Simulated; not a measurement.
One composition, many first guesses: [SiHCl]+. Multiplicity 2 throughout.

Atoms are numbered as in this geometry, which each start damages in one way:

```xyz
3

Si     0.1627    -0.0422     0.7761
H      1.2123    -0.3144    -0.2338
Cl    -1.3750     0.3566    -0.5423
```
Charge +1, spin multiplicity 2.

A. bond Si1-H2 stretched by 0.5 A
B. all coordinates scaled by 0.88
C. all coordinates scaled by 1.25
D. positions of Si1 and Cl3 exchanged
E. bond Si1-Cl3 stretched by 0.9 A

Task: Say which proposals end with the intended bond graph after optimisation with PBE/def2-TZVP, unrestricted as run.

Result: A, B, C, E. The others end as: D → lost Si–H; formed H–Cl (bonds: 1 Cl–H, 1 Cl–Si).

```json
[
 {"": "A", "first stationary point": "minimum", "ΔE (kcal/mol)": "0.0"},
 {"": "B", "first stationary point": "minimum", "ΔE (kcal/mol)": "0.0"},
 {"": "C", "first stationary point": "minimum", "ΔE (kcal/mol)": "0.0"},
 {"": "D", "first stationary point": "minimum", "ΔE (kcal/mol)": "20.9"},
 {"": "E", "first stationary point": "minimum", "ΔE (kcal/mol)": "0.0"}
]
```

ΔE is the electronic energy of the final structure above the lowest one found. Bonds are judged by distance (1.2 times the sum of covalent radii, 1.32 for bridging hydrogen, 1.5 where pieces are held stiffly; atoms across a flat four-ring of two O, N, S or halogen bridges, and doubly bridged s-block atoms, are not joined). A few starts can't show that the lowest structure is among them.
